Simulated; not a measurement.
A set of 12 reactions (isomerisation), with CCSD(T)/CBS values in kJ/mol:

| reaction | ΔE |
| --- | --- |
| `O=C(O)CCO` → `COC(=O)OC` | 31.9 |
| `FC1(F)C=CC1(F)F` → `F/C=C/C(F)=C(F)F` | 46.2 |
| `O=C(O)CCO` → `COC=C(O)O` | 155.5 |
| `NC1=[CH][GeH2][O]1` → `NC#C[O][GeH3]` | 169.2 |
| `O[SiH](Cl)[SiH2][SiH3]` → `[SiH3]O[SiH]([SiH3])Cl` | -94.3 |
| `C#CSCC` → `CC1C=CS1` | -63.5 |
| `O[SiH2]/C=C/F` → `FC1CO[SiH2]1` | 86.3 |
| `NC1CO[SiH2]1` → `NC1([SiH3])CO1` | 140.8 |
| `O[SiH](Cl)[SiH2][SiH3]` → `O[SiH2][SiH2][SiH2]Cl` | 23.5 |
| `NC1=[CH][GeH2][O]1` → `N=C1[CH2][GeH2][O]1` | -37.5 |
| `OC1=C([SiH2]Cl)C1` → `O[SiH](Cl)C1=CC1` | -166.0 |
| `O[SiH2]/C=C/F` → `C=CO[SiH2]F` | -148.8 |

Gas-phase electronic energies from the program, PBE0-D4/def2-TZVP geometries. CBS: MP2 limit from def2 TZ/QZ plus the TZ coupled-cluster correction, frozen cores. Double bonds are as drawn, so ΔE can hold a change between cis and trans. DFT in def2-TZVPP. B3LYP here is the variant with VWN-RPA as its local correlation; programs differ in this. For Ge outer-core shells are correlated without core-valence functions, which leaves a few kJ/mol of doubt a bond. Scalar relativity is left out up to krypton. One conformer a species, not always the lowest.

(1) Give the mean, mean absolute and largest difference (level minus CCSD(T)/CBS, kJ/mol) for: PBE-D4, PBE0-D4, ωB97X-V, ωB97M-V, PBE, r2SCAN, PBE0, B3LYP, SCS-MP2/def2-TZVPP, CCSD/def2-TZVPP, CCSD(T)/def2-TZVPP, MP2/def2-QZVPP, SCS-MP2/def2-QZVPP, HF/CBS(def2). (An estimate is asked.)

The largest T1 diagnostic in the set is 0.014, for `N=C1[CH2][GeH2][O]1` (customary mark 0.02).

CCSD(T)/CBS is a level of theory with its own doubt, and the functionals carry their triple-zeta basis error, so these figures describe this set and don't rank the functionals.

Results:

(1) The calculation gave: 
| level | mean | mean absolute | largest |
| --- | --- | --- | --- |
| PBE-D4 | -0.3 | 13.0 | 29.3 |
| PBE0-D4 | 0.8 | 10.3 | 21.7 |
| ωB97X-V | -1.1 | 6.5 | -17.4 |
| ωB97M-V | -0.3 | 3.2 | 7.7 |
| PBE | -0.8 | 13.2 | 30.7 |
| r2SCAN | -0.9 | 7.9 | -20.1 |
| PBE0 | 0.4 | 10.3 | 22.9 |
| B3LYP | -5.0 | 10.3 | -33.9 |
| SCS-MP2/def2-TZVPP | -2.1 | 4.5 | -12.6 |
| CCSD/def2-TZVPP | -1.4 | 2.6 | -6.8 |
| CCSD(T)/def2-TZVPP | -0.9 | 2.4 | -4.9 |
| MP2/def2-QZVPP | 0.9 | 3.1 | -6.9 |
| SCS-MP2/def2-QZVPP | -1.8 | 3.9 | -13.1 |
| HF/CBS(def2) | -5.0 | 12.9 | -33.4 |

Wall-clock times of runs on species here (10 to 12 atoms): PBE-D4/def2-TZVPP single point (20 runs), 1.1 to 4.5 s each; B97M-V/def2-TZVPP single point (13 runs), 2.9 to 13 s each; wB97X-V/def2-TZVPP single point (20 runs), 2.9 to 12 s each; MP2/def2-QZVPP single point (20 runs), 10 to 46 s each; PBE0-D4/def2-TZVP relaxation (20 runs), 12 s to 2.1 min each; CCSD(T)/def2-TZVPP single point (20 runs), 29 s to 9.4 min each. They ran on 4 threads of various AMD EPYC, Arm Neoverse and Intel Xeon processors. The hosts were shared, so the times are rough. The program was a development build.
